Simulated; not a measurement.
Problem. Charge is removed step by step from the 3d (averaged over the sub-levels emptied) level of As11+, starting from [Ar] 3d4. Method: Dirac Kohn-Sham, LDA (Slater exchange, Perdew-Wang correlation), spin-unpolarised, spherical densities, point nucleus; open shells are shared between the two j in proportion to 2j + 1; computed with a radial shooting solver on a logarithmic mesh with Libxc functionals. At the starting occupation the eigenvalue is -312.03 eV. Estimate the energy to remove one whole electron from this level, the eigenvalue at the end, and how far E(n) bends from a straight line.

Solution. Delta-SCF 332.10 eV; final eigenvalue -352.46 eV; the deviation from the straight line is -5.053 eV at 0.5 electron removed, the largest on the grid computed. Slater's transition state (half an electron removed) gives 332.03 eV. Integrating minus the eigenvalue over the occupation (Janak's theorem) gives 332.10 eV. The mean slope of the eigenvalue, de/dn, is 40.4 eV per electron. Ionisation energy of As11+ in the NIST Atomic Spectra Database: 333 eV (theoretical).

Beside tabulated values, note that spin-unpolarised runs miss the spin-polarisation part of the exchange energy of open shells.

Cost: 11 timed runs behind this took 0.11 to 0.12 s of wall time each (median 0.11 s), on one thread (processor not recorded).
